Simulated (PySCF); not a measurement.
**Computed structure and properties of Yb(CN)3**

System: Yb(CN)3 (singlet in the valence; each metal's 4f electrons, 13 of them, lie in its core potential, out of spins and levels); start: template (D3h). Method: PySCF 2.14.0, RKS TPSS, Yb lcecp-1-SVP with ECP59, C def2-SVP, N def2-SVP; non-relativistic Hamiltonian with scalar-relativistic core potentials where named; density fitting; no spin-orbit coupling.

Input of the relaxation:

```python
mol = gto.M(atom='''
Yb     0.00000     0.00000    -0.00000
C      2.39161    -0.00001    -0.00000
N      3.56164    -0.00001    -0.00000
C     -1.19580     2.07120     0.00000
N     -1.78081     3.08447     0.00000
C     -1.19581    -2.07119     0.00000
N     -1.78083    -3.08446     0.00000''',
    basis={'Yb': 'lcecp-1-SVP', 'C': 'def2-SVP', 'N': 'def2-SVP'},
    ecp={'Yb': 'lcecp-1-SVP'},
    charge=0, spin=0)
mf = dft.RKS(mol, xc='TPSS')
mf.grids.atom_grid = (50, 194)  # f atoms: unpruned, at least (60, 302)
mf = mf.density_fit()  # fitting sets: Yb AutoAux, C def2-universal-JKFIT, N def2-universal-JKFIT
mf.conv_tol = 1e-08; mf.max_cycle = 55
mf.kernel(dm0)  # dm0: converged density of the start geometry
# quasi-Newton relaxation in Cartesian coordinates to a largest gradient under 0.00045 Eh/bohr, steps kept in the point group
```

Run from Python with OMP_NUM_THREADS=2; the lines above give its settings. Where DIIS fails, smearing, a level shift and second-order steps follow.
It took 30 s on 2 threads of Arm Neoverse V1, with other jobs on the host, from the converged density of the start.

Course of the relaxation:

```csv
step,energy above end (eV),largest force component within the symmetry (eV/Å)
0,0.1243,1.682
1,0.0458,1.042
2,0.0004,0.162
3,0.0000,0.007
4,0.0000,0.000
```

Relaxed geometry (D3h):

```xyz
7

Yb    0.0000    0.0000    0.0000
C     2.3084    0.0000    0.0000
N     3.4856    0.0000    0.0000
C    -1.1542    1.9991    0.0000
N    -1.7428    3.0187    0.0000
C    -1.1542   -1.9991    0.0000
N    -1.7428   -3.0186    0.0000
```

```
    contact      Å
Yb1–C2 (CN)  2.308
Yb1–C4 (CN)  2.308
Yb1–C6 (CN)  2.308
```

On the finer grid (75, 302):

```
HOMO                                                          : -8.38 eV
LUMO                                                          : -4.23 eV
Dipole about the centre of mass                               : 0.00 D
Set of Mulliken populations of Yb1 outside the core potential : s 2.36, p 6.27, d 1.01, f 0.02
D3(BJ) dispersion energy (not in the energies)                : -0.213 eV
```

```json
{"atom": "Yb1", "Mulliken (e)": "1.34", "Löwdin (e)": "0.80", "spin (e)": "0.00"}
{"atom": "C2", "Mulliken (e)": "-0.36", "Löwdin (e)": "-0.26", "spin (e)": "0.00"}
{"atom": "N3", "Mulliken (e)": "-0.08", "Löwdin (e)": "-0.01", "spin (e)": "0.00"}
{"atom": "C4", "Mulliken (e)": "-0.36", "Löwdin (e)": "-0.26", "spin (e)": "0.00"}
{"atom": "N5", "Mulliken (e)": "-0.08", "Löwdin (e)": "-0.01", "spin (e)": "0.00"}
{"atom": "C6", "Mulliken (e)": "-0.36", "Löwdin (e)": "-0.26", "spin (e)": "0.00"}
{"atom": "N7", "Mulliken (e)": "-0.08", "Löwdin (e)": "-0.01", "spin (e)": "0.00"}
```

The 4f levels lie in the core potential and are missing. Their spin isn't counted.

No frequency check is given for this geometry.

Taking off one CN (charge -1, singlet; the rest: singlet) in vacuum, both parts rigid, costs 9.10 eV; the small basis without counterpoise inflates it. Most of it is the attraction of opposite charges; other ways to part are cheaper, and one spin state was tried for the rest.

Rigid scan of CN along the line from its metal:

(distance to C2 (Å), energy (eV)): (2.01, 0.738), (2.11, 0.288), (2.21, 0.064), (2.31, 0.000), (2.41, 0.050), (2.51, 0.179), (2.71, 0.575), (3.01, 1.300), (3.41, 2.231), (3.91, 3.149)

One start shape was tried, so this needn't be the lowest isomer.

An lcecp potential fixes the number of 4f electrons, so in runs with it no electron can move into or out of that shell.
